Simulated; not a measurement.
C6H15B, charge +1, doublet, geometry from GFN2-xTB (a state made from the parent by changing its charge; the spin is typed, not shown lowest); MP2/STO-3G.

This input is right and runs as meant.

Here is a job for the program.
Input:
```yaml
crystal:
  periodic: [false, false, false]
  atoms:
    - {symbol: B, position_ang: [0.11256301, 0.06139694, 0.21606219]}
    - {symbol: C, position_ang: [1.29233574, 0.21635566, -0.79361333]}
    - {symbol: C, position_ang: [1.14477635, -0.11608203, -2.26907521]}
    - {symbol: H, position_ang: [2.11511570, -0.39116848, -0.39311196]}
    - {symbol: H, position_ang: [1.60607612, 1.26597925, -0.71179784]}
    - {symbol: H, position_ang: [0.39833727, 0.51990195, -2.74100211]}
    - {symbol: H, position_ang: [0.88172559, -1.16240249, -2.40701815]}
    - {symbol: H, position_ang: [2.08163416, 0.05293703, -2.80017489]}
    - {symbol: C, position_ang: [-1.37494665, -0.14128045, -0.40437707]}
    - {symbol: C, position_ang: [-1.98092608, 1.20920454, -0.71509432]}
    - {symbol: H, position_ang: [-1.99722677, -0.67767424, 0.31078748]}
    - {symbol: H, position_ang: [-1.26284265, -0.72681411, -1.31882213]}
    - {symbol: H, position_ang: [-1.38673215, 1.77778064, -1.42665577]}
    - {symbol: H, position_ang: [-2.14414923, 1.80373669, 0.18060018]}
    - {symbol: H, position_ang: [-2.96059630, 1.04031282, -1.17233270]}
    - {symbol: C, position_ang: [0.19314485, 0.07571116, 1.77896757]}
    - {symbol: C, position_ang: [0.65972586, -1.27225192, 2.33435087]}
    - {symbol: H, position_ang: [-0.73224413, 0.34717107, 2.28972888]}
    - {symbol: H, position_ang: [0.92728942, 0.84264496, 2.06038551]}
    - {symbol: H, position_ang: [1.60581281, -1.57996060, 1.89767583]}
    - {symbol: H, position_ang: [-0.07376068, -2.05550378, 2.14986550]}
    - {symbol: H, position_ang: [0.77408522, -1.19386725, 3.41461008]}
basis:
  gaussian:
    orbitals: STO-3G
total_charge: 1
magnetization: {spin_polarized: true, initial_magnetization: 1}
correlation: {method: mp2}
```

It converges to -257.62857 Eh.

Edit:
```diff
   atoms:
-    - {symbol: B, position_ang: [0.11256301, 0.06139694, 0.21606219]}
+    - {symbol: B, position: [0.11256301, 0.06139694, 0.21606219]}
```

Problem. Predict the outcome of the edited job.

Solution. position was typed without its unit. The program stops before any SCF cycle: `Error: invalid value for 'crystal.atoms': an atom of a molecule in open space has symbol and position_ang alone`.

Edit:
```diff
 magnetization: {spin_polarized: true, initial_magnetization: 1}
-correlation: {method: mp2}
+correlation: {method: "DLPNO-CCSD(T)"}
```

Problem. What does the program do after this edit?

Solution. The method is typed in another program's spelling. The program stops before any SCF cycle: `Error: YAML parse error: error: line 31 column 23: unknown variant 'DLPNO-CCSD(T)', expected one of mp2, rpa, ccsd, ccsd_t, bccd, bccd_t, ccsdt, ccsdt_q, ccsdt_q_b, ccsdtq, fci, sc_nevpt2, fic_nevpt4_sd, fic_mrcisd_q, fic_mrcisd_q_relaxed`.

Edit:
```diff
 total_charge: 1
-magnetization: {spin_polarized: true, initial_magnetization: 1}
 correlation: {method: mp2}
```

Problem. What happens when this is run?

Solution. The magnetization block was left out for an open shell. The run ends without an error and gives nearly the same energy, -70.0 µEh from the correct input's -257.62857 Eh.

Edit:
```diff
 total_charge: 1
-magnetization: {spin_polarized: true, initial_magnetization: 1}
+magnetization: {spin_polarized: true, initial_magnetization: 2}
 correlation: {method: mp2}
```

Problem. What happens when this is run?

Solution. initial_magnetization was given the multiplicity, not the unpaired electrons. The program stops before any SCF cycle: `Error: a molecule whose nuclei and cores have a total charge of 56 cannot have a net charge of 1 together with 2 unpaired electrons`.

Edit:
Input:
```diff
   atoms:
-    - {symbol: B, position_ang: [0.11256301, 0.06139694, 0.21606219]}
-    - {symbol: C, position_ang: [1.29233574, 0.21635566, -0.79361333]}
-    - {symbol: C, position_ang: [1.14477635, -0.11608203, -2.26907521]}
-    - {symbol: H, position_ang: [2.11511570, -0.39116848, -0.39311196]}
-    - {symbol: H, position_ang: [1.60607612, 1.26597925, -0.71179784]}
-    - {symbol: H, position_ang: [0.39833727, 0.51990195, -2.74100211]}
-    - {symbol: H, position_ang: [0.88172559, -1.16240249, -2.40701815]}
-    - {symbol: H, position_ang: [2.08163416, 0.05293703, -2.80017489]}
-    - {symbol: C, position_ang: [-1.37494665, -0.14128045, -0.40437707]}
-    - {symbol: C, position_ang: [-1.98092608, 1.20920454, -0.71509432]}
-    - {symbol: H, position_ang: [-1.99722677, -0.67767424, 0.31078748]}
-    - {symbol: H, position_ang: [-1.26284265, -0.72681411, -1.31882213]}
-    - {symbol: H, position_ang: [-1.38673215, 1.77778064, -1.42665577]}
-    - {symbol: H, position_ang: [-2.14414923, 1.80373669, 0.18060018]}
-    - {symbol: H, position_ang: [-2.96059630, 1.04031282, -1.17233270]}
-    - {symbol: C, position_ang: [0.19314485, 0.07571116, 1.77896757]}
-    - {symbol: C, position_ang: [0.65972586, -1.27225192, 2.33435087]}
-    - {symbol: H, position_ang: [-0.73224413, 0.34717107, 2.28972888]}
-    - {symbol: H, position_ang: [0.92728942, 0.84264496, 2.06038551]}
-    - {symbol: H, position_ang: [1.60581281, -1.57996060, 1.89767583]}
-    - {symbol: H, position_ang: [-0.07376068, -2.05550378, 2.14986550]}
-    - {symbol: H, position_ang: [0.77408522, -1.19386725, 3.41461008]}
+    - {symbol: B, position_ang: [0.21271326, 0.11602340, 0.40829836]}
+    - {symbol: C, position_ang: [2.44216061, 0.40885294, -1.49971184]}
+    - {symbol: C, position_ang: [2.16331378, -0.21936324, -4.28793070]}
+    - {symbol: H, position_ang: [3.99698939, -0.73920130, -0.74287394]}
+    - {symbol: H, position_ang: [3.03504400, 2.39235406, -1.34510297]}
+    - {symbol: H, position_ang: [0.75274835, 0.98247230, -5.17974329]}
+    - {symbol: H, position_ang: [1.66621988, -2.19662235, -4.54860508]}
+    - {symbol: H, position_ang: [3.93371845, 0.10003649, -5.29156364]}
+    - {symbol: C, position_ang: [-2.59827260, -0.26698136, -0.76416191]}
+    - {symbol: C, position_ang: [-3.74340776, 2.28506541, -1.35133242]}
+    - {symbol: H, position_ang: [-3.77421160, -1.28061872, 0.58730322]}
+    - {symbol: H, position_ang: [-2.38642675, -1.37347961, -2.49221263]}
+    - {symbol: H, position_ang: [-2.62054397, 3.35951852, -2.69598868]}
+    - {symbol: H, position_ang: [-4.05185482, 3.40856835, 0.34128488]}
+    - {symbol: H, position_ang: [-5.59471617, 1.96590631, -2.21538773]}
+    - {symbol: C, position_ang: [0.36499087, 0.14307336, 3.36176149]}
+    - {symbol: C, position_ang: [1.24670119, -2.40420769, 4.41128382]}
+    - {symbol: H, position_ang: [-1.38374086, 0.65605824, 4.32696048]}
+    - {symbol: H, position_ang: [1.75232304, 1.59236819, 3.89356433]}
+    - {symbol: H, position_ang: [3.03454642, -2.98569282, 3.58608759]}
+    - {symbol: H, position_ang: [-0.13938748, -3.88433919, 4.06265700]}
+    - {symbol: H, position_ang: [1.46280906, -2.25608213, 6.45267787]}
 basis:
```

Problem. What happens when this is run?

Solution. Coordinates in bohr were typed under position_ang. The run ends without an error, but with the wrong result: -254.35565 Eh against -257.62857 Eh for the correct input (3.27 Eh). Signs: <S^2> 12.36 in place of 0.76.
